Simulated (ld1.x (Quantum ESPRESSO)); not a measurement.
# Pseudopotential generation for chlorine: PAW, BLYP, non-relativistic.

Input for ld1.x (Quantum ESPRESSO) 7.5:

```
&input
   title='Cl', zed=17., rel=0, dft='BLYP', iswitch=3,
   config='[Ne] 3s2 3p5',
   nld=2, rlderiv=1.70, eminld=-3.0, emaxld=5.0, deld=0.02
 /
 &inputp
   pseudotype=3, lpaw=.true., tm=.true., lloc=-1, rcloc=1.20,
   nlcc=.true., new_core_ps=.true., rcore=1.30,
   which_augfun='PSQ', rmatch_augfun_nc=.true.,
   file_pseudopw='Cl.UPF', file_wfcaegen='ae.wfc', file_wfcncgen='nc.wfc', file_beta='beta', file_chi='chi', file_wfcusgen='us.wfc'
 /
4
3S  1  0   2.00   0.00  0.90  1.25  0.0
3S  1  0   0.00   0.70  0.90  1.25  0.0
3P  2  1   5.00   0.00  1.25  1.55  0.0
3P  2  1   0.00   1.25  1.25  1.55  0.0
 &test
   configts(1)='3s2 3p5'
 /
```

Command:

```bash
ld1.x < Cl.in > Cl.out
```

The program printed (shortened: banner, matrices, multipoles, cross overlaps and the repeated all-electron block are left out):

```
Program LD1 v.7.5
     --------------------------- All-electron run ----------------------------

     Cl

     atomic number is 17.00
     dft =BLYP   lsd =0 sic =0 latt =0  beta=0.20 tr2=1.0E-14
     Exchange-correlation= BLYP
                           (   1   3   1   3   0   0   0)
     mesh =1157 r(mesh) = 101.16842 a.u. xmin = -7.00 dx = 0.01250
     1 Ry =  13.60569312 eV

     n l     nl                  e(Ry)          e(Ha)          e(eV)
     1 0     1S 1( 2.00)      -201.5362      -100.7681     -2742.0395
     2 0     2S 1( 2.00)       -18.4386        -9.2193      -250.8701
     2 1     2P 1( 6.00)       -14.0877        -7.0439      -191.6735
     3 0     3S 1( 2.00)        -1.4977        -0.7489       -20.3775
     3 1     3P 1( 5.00)        -0.6228        -0.3114        -8.4736

     final scf error:  7.6E-15 reached in  32 iterations

     Etot =    -920.316481 Ry,    -460.158240 Ha,  -12521.543616 eV

     Ekin =     919.259593 Ry,     459.629796 Ha,   12507.163917 eV
     Encl =   -2189.217905 Ry,   -1094.608953 Ha,  -29785.826998 eV
     Eh   =     405.966909 Ry,     202.983454 Ha,    5523.461180 eV
     Exc  =     -56.325077 Ry,     -28.162539 Ha,    -766.341716 eV

     normalization and overlap integrals

     s(1S/1S) =  1.000000  <r> =   0.0914  <r2> =    0.0112  r(max) =   0.0596
     s(2S/2S) =  1.000000  <r> =   0.4467  <r2> =    0.2371  r(max) =   0.3649
     s(2P/2P) =  1.000000  <r> =   0.4077  <r2> =    0.2072  r(max) =   0.3025
     s(3S/3S) =  1.000000  <r> =   1.5395  <r2> =    2.7636  r(max) =   1.2895
     s(3P/3P) =  1.000000  <r> =   1.8497  <r2> =    4.1425  r(max) =   1.4252

     ------------------------ End of All-electron run ------------------------

     --------------------- Generating PAW atomic setup --------------------

      Generating local potential from pseudized AE potential:
      Matching radius rcloc =   1.2000

      Local pseudo, rcloc= 1.211 Estimated cut-off energy=    16.62 Ry

      Computing core charge for nlcc:

       r > 1.31 : true rho core
      Core charge pseudized with two Bessel functions
      Integrated core pseudo-charge :   0.74
      Wfc-us  3S rcutus= 1.242  Estimated cut-off energy=    28.45 Ry
      Wfc-us  3S rcutus= 1.242  Estimated cut-off energy=    31.93 Ry
      Wfc-us  3P rcutus= 1.555  Estimated cut-off energy=    31.37 Ry
      Wfc-us  3P rcutus= 1.555  Estimated cut-off energy=    36.26 Ry

     Required augmentation: PSQ   radius:    1.550000

     Q pseudized with Bessel functions
     Expected ecutrho=     236.5772 due to l1=  0   l2=  1

     Estimated PAW energy =  -79.332804 Ryd

     ------------------- End of pseudopotential generation -------------------

     Computing logarithmic derivative in   1.70840
     Computing logarithmic derivative in   1.70840
     Computing the partial wave expansion
     R is outside the sphere for l=    0 j= 0.00
     R is outside the sphere for l=    0 j= 0.00
     R is outside the sphere for l=    1 j= 0.00
     R is outside the sphere for l=    1 j= 0.00

     ---------------------- Testing the pseudopotential ----------------------

     Cl

     atomic number is 17.00   valence charge is  7.00
     dft = SLA  LYP  B88  BLYP   lsd =0 sic =0 latt =0  beta=0.20 tr2=1.0E-14
     mesh =1157 r(mesh) = 101.16842 xmin = -7.00 dx = 0.01250

     n l     nl             e AE (Ry)        e PS (Ry)    De AE-PS (Ry)
     1 0     3S   1( 2.00)       -1.49772       -1.49772        0.00000
     2 1     3P   1( 5.00)       -0.62280       -0.62280        0.00000

     eps = 6.6E-15  iter =  3

     Etot =    -920.316481 Ry,    -460.158240 Ha,  -12521.543616 eV
     Etotps =   -79.332804 Ry,     -39.666402 Ha,   -1079.377786 eV

     Ekin =      38.265018 Ry,      19.132509 Ha,     520.622087 eV
     Encl =     -86.622936 Ry,     -43.311468 Ha,   -1178.565086 eV
     Ehrt =      25.350192 Ry,      12.675096 Ha,     344.906931 eV
     Ecxc =     -56.325077 Ry,     -28.162539 Ha,    -766.341718 eV
     (Ecc =      -0.732924 Ry,      -0.366462 Ha,      -9.971936 eV)

     ---------------------- End of pseudopotential test ----------------------
```

Generation and configuration tests took about 0.89 s on one core of a shared server CPU.

Transferability test of the new file with ld1.x, input:

```
&input
   title='Cl', zed=17., rel=0, dft='BLYP', iswitch=2,
   config='[Ne] 3s2 3p5'
 /
 &test
   file_pseudo='Cl.UPF', nconf=8,
   configts(1)='3s2 3p5',
   configts(2)='3s2 3p4',
   configts(3)='3s2 3p3',
   configts(4)='3s2 3p2',
   configts(5)='3s1 3p6',
   configts(6)='3s2 3p5.3',
   configts(7)='3s2 3p4.5',
   configts(8)='3s2 3p1'
 /
```

```bash
ld1.x < Cl.test.in > Cl.test.out
```

Pseudopotential blocks of its output, shortened (energy terms left out):

```
     ---------------------- Testing the pseudopotential ----------------------

     n l     nl             e AE (Ry)        e PS (Ry)    De AE-PS (Ry)
     1 0     3S   1( 2.00)       -1.49772       -1.49772        0.00000
     2 1     3P   1( 5.00)       -0.62280       -0.62280        0.00000

     eps = 8.5E-15  iter =  4

     Etot =    -920.316481 Ry,    -460.158241 Ha,  -12521.543617 eV
     Etotps =   -79.332804 Ry,     -39.666402 Ha,   -1079.377788 eV

     ---------------------- End of pseudopotential test ----------------------

          ---------------------- Testing the pseudopotential ----------------------

     n l     nl             e AE (Ry)        e PS (Ry)    De AE-PS (Ry)
     1 0     3S   1( 2.00)       -2.33307       -2.33321        0.00014
     2 1     3P   1( 4.00)       -1.41765       -1.41778        0.00012

     eps = 1.2E-15  iter =  9

     Etot =    -919.306199 Ry,    -459.653099 Ha,  -12507.798023 eV
     Etotps =   -78.322480 Ry,     -39.161240 Ha,   -1065.631630 eV
     dEtot_ae =       1.010283 Ry
     dEtot_ps =       1.010324 Ry,   Delta E=      -0.000041 Ry

     ---------------------- End of pseudopotential test ----------------------

          ---------------------- Testing the pseudopotential ----------------------

     n l     nl             e AE (Ry)        e PS (Ry)    De AE-PS (Ry)
     1 0     3S   1( 2.00)       -3.27384       -3.27454        0.00070
     2 1     3P   1( 3.00)       -2.31857       -2.31927        0.00070

     eps = 6.2E-15  iter = 14

     Etot =    -917.445990 Ry,    -458.722995 Ha,  -12482.488596 eV
     Etotps =   -76.461916 Ry,     -38.230958 Ha,   -1040.317360 eV
     dEtot_ae =       2.870491 Ry
     dEtot_ps =       2.870889 Ry,   Delta E=      -0.000397 Ry

     ---------------------- End of pseudopotential test ----------------------

          ---------------------- Testing the pseudopotential ----------------------

     n l     nl             e AE (Ry)        e PS (Ry)    De AE-PS (Ry)
     1 0     3S   1( 2.00)       -4.29957       -4.30178        0.00222
     2 1     3P   1( 2.00)       -3.30688       -3.30919        0.00232

     eps = 9.0E-15  iter = 10

     Etot =    -914.639971 Ry,    -457.319985 Ha,  -12444.310763 eV
     Etotps =   -73.654507 Ry,     -36.827254 Ha,   -1002.120623 eV
     dEtot_ae =       5.676510 Ry
     dEtot_ps =       5.678297 Ry,   Delta E=      -0.001787 Ry

     ---------------------- End of pseudopotential test ----------------------

          ---------------------- Testing the pseudopotential ----------------------

     n l     nl             e AE (Ry)        e PS (Ry)    De AE-PS (Ry)
     1 0     3S   1( 1.00)       -1.54458       -1.54444       -0.00014
     2 1     3P   1( 6.00)       -0.66133       -0.66135        0.00001

     eps = 4.8E-15  iter =  9

     Etot =    -919.437326 Ry,    -459.718663 Ha,  -12509.582100 eV
     Etotps =   -78.453717 Ry,     -39.226859 Ha,   -1067.417202 eV
     dEtot_ae =       0.879155 Ry
     dEtot_ps =       0.879087 Ry,   Delta E=       0.000068 Ry

     ---------------------- End of pseudopotential test ----------------------

          ---------------------- Testing the pseudopotential ----------------------

     n l     nl             e AE (Ry)        e PS (Ry)    De AE-PS (Ry)
     1 0     3S   1( 2.00)       -1.27301       -1.27300       -0.00001
     2 1     3P   1( 5.30)       -0.40983       -0.40983       -0.00000

     eps = 7.5E-15  iter = 11

     Etot =    -920.471040 Ry,    -460.235520 Ha,  -12523.646495 eV
     Etotps =   -79.487362 Ry,     -39.743681 Ha,   -1081.480654 eV
     dEtot_ae =      -0.154559 Ry
     dEtot_ps =      -0.154558 Ry,   Delta E=      -0.000001 Ry

     ---------------------- End of pseudopotential test ----------------------

          ---------------------- Testing the pseudopotential ----------------------

     n l     nl             e AE (Ry)        e PS (Ry)    De AE-PS (Ry)
     1 0     3S   1( 2.00)       -1.90039       -1.90043        0.00004
     2 1     3P   1( 4.50)       -1.00531       -1.00534        0.00003

     eps = 6.7E-15  iter = 11

     Etot =    -919.910787 Ry,    -459.955394 Ha,  -12516.023869 eV
     Etotps =   -78.927104 Ry,     -39.463552 Ha,   -1073.857958 eV
     dEtot_ae =       0.405694 Ry
     dEtot_ps =       0.405700 Ry,   Delta E=      -0.000006 Ry

     ---------------------- End of pseudopotential test ----------------------

          ---------------------- Testing the pseudopotential ----------------------

     n l     nl             e AE (Ry)        e PS (Ry)    De AE-PS (Ry)
     1 0     3S   1( 2.00)       -5.39665       -5.40226        0.00561  !
     2 1     3P   1( 1.00)       -4.36991       -4.37591        0.00600  !

     eps = 6.0E-15  iter = 12

     Etot =    -910.807323 Ry,    -455.403661 Ha,  -12392.164926 eV
     Etotps =   -69.817926 Ry,     -34.908963 Ha,    -949.921279 eV
     dEtot_ae =       9.509158 Ry
     dEtot_ps =       9.514878 Ry,   Delta E=      -0.005720 Ry

     ---------------------- End of pseudopotential test ----------------------
```
